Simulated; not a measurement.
Values are calculated unless marked as measured or tabulated.
Species: Np4+. Configuration: [Rn] 5f2.75 7p0.25 (fractional occupations, a model configuration). Code: a radial shooting solver on a logarithmic mesh with Libxc functionals. Model: Dirac Kohn-Sham, BLYP, spin-unpolarised, spherical densities, point nucleus; open shells are shared between the two j in proportion to 2j + 1.

Spin-orbit splittings of the eigenvalues, e(l+1/2) - e(l-1/2), with zeta = 2 splitting/(2l+1) and mean radii in bohr:

shell  occ.  splitting (eV)  zeta (eV)  <r> j=l-1/2  <r> j=l+1/2
2p        6            4043       2695      0.04493      0.05531
3p        6           934.3      622.9       0.1359       0.1546
3d       10           188.3      75.31       0.1332       0.1387
4p        6           245.0      163.3       0.3125       0.3493
4d       10           44.87      17.95       0.3456       0.3566
4f       14           11.80      3.373       0.3448       0.3502
5p        6           59.01      39.34       0.6781       0.7567
5d       10           8.833      3.533       0.8428       0.8700
5f     2.75           1.125     0.3215        1.253        1.278
6p        6           10.83      7.217        1.548        1.744
7p     0.25           2.467      1.645        3.356        3.666

Time and hardware: the run behind this needed 0.19 s (wall time) on one thread (processor not recorded).
